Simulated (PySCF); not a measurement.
# Distorted geometries of Tl(CCH)3

Tl(CCH)3 (singlet). PySCF 2.14.0, RKS BP86, Tl def2-SVP with ECP60, C def2-SVP, H def2-SVP; non-relativistic Hamiltonian with scalar-relativistic core potentials where named; density fitting; no spin-orbit coupling. Relaxed geometry:

```xyz
10

Tl    0.0000    0.0000    0.0000
C     2.1339    0.0000    0.0000
C     3.3641    0.0000    0.0000
H     4.4477    0.0000    0.0000
C    -1.0669    1.8480    0.0000
C    -1.6821    2.9134    0.0000
H    -2.2238    3.8518    0.0000
C    -1.0670   -1.8480    0.0000
C    -1.6821   -2.9134    0.0000
H    -2.2239   -3.8518    0.0000
```

Q: Order these distorted geometries by energy above the relaxed one, lowest first.
A.
```xyz
10

Tl   -0.0091   -0.0718   -0.0703
C     2.1816   -0.0168    0.0102
C     3.2832   -0.1145    0.0222
H     4.3935   -0.0374    0.2591
C    -0.9540    1.7682    0.0912
C    -1.7370    2.9733   -0.1226
H    -2.1358    3.9195   -0.1241
C    -1.0582   -1.7847    0.1193
C    -1.8084   -2.7391   -0.0338
H    -2.1557   -3.8968   -0.1514
```
B.
```xyz
10

Tl    0.0727   -0.0291   -0.0006
C     2.1468    0.0224   -0.0034
C     3.3404    0.0202   -0.0103
H     4.4130   -0.0378    0.0177
C    -1.0819    1.8515    0.0247
C    -1.6964    2.9392    0.0066
H    -2.1788    3.8272    0.0350
C    -1.0933   -1.8761   -0.0228
C    -1.7269   -2.8991   -0.0370
H    -2.1957   -3.8183   -0.0099
```
C.
```xyz
10

Tl   -0.0026    0.0374    0.0012
C     2.1503   -0.0183   -0.0346
C     3.3741   -0.0125   -0.0094
H     4.3808    0.0004   -0.0398
C    -1.1086    1.8581   -0.0336
C    -1.7041    2.8798    0.0112
H    -2.1568    3.9117    0.0028
C    -1.0215   -1.8705    0.0765
C    -1.6708   -2.9564   -0.0179
H    -2.2408   -3.8297    0.0435
```

A: B (0.37 eV), C (0.42 eV), A (3.25 eV).

Q: Which forces (eV/Å) act in the one that lies 3.25 eV up?

A: 
```
Tl    2.05   0.69   0.32
C   -17.97   1.13  -0.72
C    18.98  -0.85   1.24
H    -1.68  -0.36  -0.71
C    -6.47  10.32  -1.68
C     7.16 -11.83   1.62
H    -1.14   2.56  -0.01
C    -0.47  -0.49  -0.03
C    -1.06  -4.47  -0.39
H     0.60   3.31   0.35
```
Forces carry noise of the integration grid, about 0.01 to 0.03 eV/Å.

Time and hardware: 4 timed runs behind this (inputs of 10 atoms) needed 6.5 to 30 s of wall time each, on 2 threads of AMD EPYC 9B14 (Zen 4). The hosts were shared with other jobs, which can slow a run.
